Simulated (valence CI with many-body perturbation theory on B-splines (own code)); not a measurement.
## Pm XXXIX: what the settings do

Calculated by relativistic CI+MBPT: five valence electrons over a frozen Dirac-Fock core [Ar], radial functions for each j: 6 s, 6 p, 5 d, 5 f, 1 g, with the one-electron correlation potential Σ1, the two-electron term Σ2, the three-electron term Σ3, Breit, model QED; selected CI, second order for the rest, scaled by the run's own slope (own B-spline code, finite nucleus).

No measured spectrum was set against this ion. As an estimate, large intervals hold to a few tenths of a per cent, small ones and those within an open d or f shell to about a per cent. Among the levels kept, up to 580 cm⁻¹ of a level comes from second order outside the variational space, and about a tenth of that is noise between levels of different J, which matters for small intervals. Only levels of the ground parity were solved; by the run's estimate the other parity begins above the list, which can be wrong where configurations are misplaced.

The reference run has the lowest level (3d3/2^4 3d5/2) J=5/2 and an ionisation energy of 2755.36 eV. Its largest variational space holds 9999 state functions.

Levels are named by their leading jj configuration (3d3/2^4 stands for four electrons in 3d with j = 3/2), which in mixed levels can hold well under half, so a name can repeat and another be missing. Letters in brackets count levels of one name in rising energy.

Changed runs:
A. size limit of the variational space 10000 → 1500; natural orbitals for correlation on → off
B. scale of Σ2 1 → 0.5
C. correlating orbitals by l 3 3 3 3 1 → 2 3 1 2 2
D. cutoff of virtual states (hartree) 7442 → 308.17 (bad on purpose)

Excitation energies of the reference run in cm⁻¹, and shifts in cm⁻¹:

```
                      Level  Reference      A      B       C      D
(3d3/2^3 3d5/2^2) J=5/2 [a]     154878   -507  -1411     -35    -98
(3d3/2^3 3d5/2^2) J=7/2 [a]     231996   +595   -628    +6.2    -59
(3d3/2^3 3d5/2^2) J=3/2 [a]     239692   +738   +273     -20    -97
   (3d3/2^3 3d5/2^2) J=11/2     242584   +528  -2003     -36    -14
    (3d3/2^3 3d5/2^2) J=9/2     269574   +890   -858    +0.2    -24
(3d3/2^3 3d5/2^2) J=5/2 [b]     283685   +960   +319    +7.2    -65
    (3d3/2^3 3d5/2^2) J=1/2     295022  +1132   +821     -42   -116
(3d3/2^3 3d5/2^2) J=7/2 [b]     321305  +1803   +884     +55    -25
(3d3/2^2 3d5/2^3) J=5/2 [a]     384253   +233  -1336     -10   -228
(3d3/2^3 3d5/2^2) J=3/2 [b]     395366  +2453  +1077     +68   -129
(3d3/2^2 3d5/2^3) J=7/2 [a]     426740   +221  -1283     -29   -192
   (3d3/2^2 3d5/2^3) J=11/2     433355    +98  -3370     -62   -139
     Ionisation energy (eV)    2755.36  -0.40  -5.08  -0.017  -0.28
```

Cost: 5 timed runs behind this took 14 to 25 s of wall time each (median 20 s), on one thread of Arm Neoverse V2. The hosts were shared, so the times are rough.
